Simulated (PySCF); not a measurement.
An unknown is described by computed data only.

Elements present: B, C, H, N and O. Monoisotopic mass: 99.0855 u.

| Property | Result |
| --- | --- |
| Dipole | 2.23 D [B3LYP/def2-SVPD] |
| Couplings | largest of the computed one-bond spin–spin couplings (means over like bonds): 13C–1H +167.3, 13C–1H +165.0, 11B–1H +162.5, 13C–1H +142.7 (×2), 13C–1H +134.1 (×3), 15N–1H -86.2 (×2), 13C–13C +78.8, 13C–13C +50.4 Hz [B3LYP/pcJ-1, spin–dipole term left out for some pairs] |
| Rotational structure | rotational constants A, B, C: 6.181, 1.328, 1.168 GHz [PBE0-D3(BJ)/def2-SVP] |
| NMR, other nuclei | isotropic shieldings of nuclei other than C and H, by class: 86 (1 B), 201 (1 N), 254 (1 O) ppm [GIAO HF/pcSseg-1] |
| UV, strongest line | among the 10 lowest singlet transitions: S5 at 7.08 eV (175 nm, f = 0.141) [TDDFT B3LYP/def2-SVPD] |
| 13C NMR | chemical shifts (computed TMS as zero) by class: 154.1 (1 C), 117.1 (1 C), 61.7 (1 C), 19.8 (1 C) ppm [GIAO HF/pcSseg-1] |
| 1H NMR | chemical shifts (computed TMS as zero) by class: 5.04 (1 H), 5.03 (1 H), 4.05 (1 H), 3.64 (2 H), 2.61 (2 H), 1.98 (3 H) ppm [GIAO HF/pcSseg-1] |
| Valence photoelectron | vertical ionisation energy: 9.21 eV [ΔSCF B3LYP/def2-SVPD] |
| UV, first state | lowest singlet excitation: 6.43 eV (193 nm, f = 0.021) [TDDFT B3LYP/def2-SVPD] |

Electronic properties: PySCF, gas phase, density fitting. Levels stand in brackets. The structure is a single PBE0-D3(BJ)/def2-SVP conformer in the gas phase; no vibrational or solvent corrections. Each NMR value is the plain mean over a class of atoms that symmetry, rotation or inversion makes alike.

Problem. Which formula fits the mass and the elements?

Solution. C4H10BNO (calculated 99.0855). No other formula that holds each of these elements comes within 0.0003 u with a fitting electron parity and a possible valence count.

Problem. Give a SMILES that accounts for the data.

Solution. Numbering: `[CH2:1]=[C:2]([CH3:3])[CH2:4][O:5][BH:6][NH2:7]`. 4 carbons fall into 4 classes; from least to most shielded: fully substituted alkene carbon [C2] (154.1 ppm), terminal =CH2 carbon [C1] (117.1 ppm), sp3 carbon bound to oxygen [C4] (61.7 ppm), allylic carbon [C3] (19.8 ppm). Hydrogen classes from least to most shielded: 1 H on a terminal =CH2 carbon, C1 (5.04 ppm), 1 H on a terminal =CH2 carbon, C1 (5.03 ppm), 1 H on a three-coordinate boron, B6 (4.05 ppm), 2 H on an sp3 carbon bound to oxygen, C4 (3.64 ppm), 2 H on a boron-bound nitrogen, N7 (2.61 ppm), 3 H on an allylic carbon, C3 (1.98 ppm, a mean of values up to 1.0 ppm apart in this geometry). The other shieldings belong to: 86 ppm, three-coordinate boron [B6]; 201 ppm, boron-bound nitrogen [N7]; 254 ppm, boron-bound oxygen [O5]. The couplings run between: +167.3 Hz, terminal =CH2 carbon [C1] and its hydrogen; +165.0 Hz, terminal =CH2 carbon [C1] and its hydrogen; +162.5 Hz, three-coordinate boron [B6] and its hydrogen; +142.7 Hz, sp3 carbon bound to oxygen [C4] and its hydrogen (with 1 like pair); +134.1 Hz, allylic carbon [C3] and its hydrogen (with 2 like pairs); -86.2 Hz, boron-bound nitrogen [N7] and its hydrogen (with 1 like pair); +78.8 Hz, terminal =CH2 carbon [C1] and fully substituted alkene carbon [C2]; +50.4 Hz, fully substituted alkene carbon [C2] and sp3 carbon bound to oxygen [C4]. The first electron is taken from the HOMO, whose largest Löwdin shares are 0.37 on the terminal =CH2 carbon, 0.32 on the fully substituted alkene carbon, 0.07 on the allylic carbon and 0.05 on the sp3 carbon bound to oxygen. The optimised geometry has point group C1 and is an asymmetric top. Structure: `C=C(C)COBN`. Computed isomers that give other values at the same levels: `CC#[N+][BH2-]COC` (rotational constant A: 4.378 GHz; this holds for the one conformer computed); `CB(C)NC(C)=O` (13C chemical shifts (computed TMS as zero) by class: 179.4 (1 C), 25.6 (1 C), 8.5 (2 C) ppm); `CB(C)N(C)C=O` (13C chemical shifts (computed TMS as zero) by class: 173.3 (1 C), 25.7 (1 C), 6.9 (2 C) ppm). The assignments are read from this structure; whether some other isomer fits the data as well wasn't checked.

The values belong to the conformer `[CH2:1]=[C:2]([CH3:3])[CH2:4][O:5][BH:6][NH2:7]`: C1–C2–C4–O5 -131°, C2–C4–O5–B6 179°, C4–O5–B6–N7 0°, H–N7–B6–O5 180°, H–N7–B6–O5 -1°.

Wall times with 17 atoms in the input: HF/pcSseg-1 NMR shielding (3 runs), 11 to 15 s each; B3LYP/pcJ-1 indirect spin-spin coupling, 81 s; PBE0-D3(BJ)/def2-SVP geometry optimisation (2 runs), 2.4 min each; TDDFT B3LYP/def2-SVPD, 2.7 min. They ran on one thread of various Arm Neoverse and Intel Xeon processors. The times give a sense of scale, and aren't a controlled comparison. The hosts were shared, so the times are rough.
